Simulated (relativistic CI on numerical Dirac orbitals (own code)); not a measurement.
## Inner-shell lines of Ts⁹⁹⁺

These numbers are calculated, not measured: Dirac-Coulomb-Breit CI, separate exchange-only KLI orbitals for each configuration, model QED (radiative potential, 1s self-energy scaled to tabulated hydrogen-like ionisation energies up to Z = 110 and extrapolated), unscaled Slater integrals (own radial code, finite nucleus).

Configuration list (outside the closed core 1s2 2s2 3s2 3p6): 2p6, 2p5.3d, 2p5.4s, 2p5.4d. Levels of other configurations are missing.

The table holds the strongest lines. The upper levels have an inner-shell vacancy. Auger decay, open to those above the ionisation limit, is not computed, and radiative decays to configurations outside the model are missing too. Absolute energies can be off by a few tenths of a per cent, so close lines can change order. LS names give the leading component, which can be well under half, for lower levels too. Brackets number the levels in order of energy.

```csv
E (eV),Upper,Lower,A (s⁻¹),gA (s⁻¹)
23482.8,2p5.3d 3P°_1 [4],2p6 1S_0 [1],1.44e+15,4.33e+15
24197.5,2p5.3d 1P°_1 [9],2p6 1S_0 [1],1.71e+16,5.12e+16
29216.1,2p5.4s 1P°_1 [11],2p6 1S_0 [1],5.07e+14,1.52e+15
31067.1,2p5.4d 3P°_1 [14],2p6 1S_0 [1],4.49e+14,1.35e+15
31354.0,2p5.4d 1P°_1 [19],2p6 1S_0 [1],5.76e+15,1.73e+16
37525.8,2p5.3d 3D°_1 [21],2p6 1S_0 [1],1.23e+16,3.69e+16
43239.4,2p5.4s 3P°_1 [24],2p6 1S_0 [1],1.43e+14,4.28e+14
45106.8,2p5.4d 3D°_1 [27],2p6 1S_0 [1],4.90e+15,1.47e+16
```

The run behind this took 0.28 s (wall time) on one thread (processor not recorded).
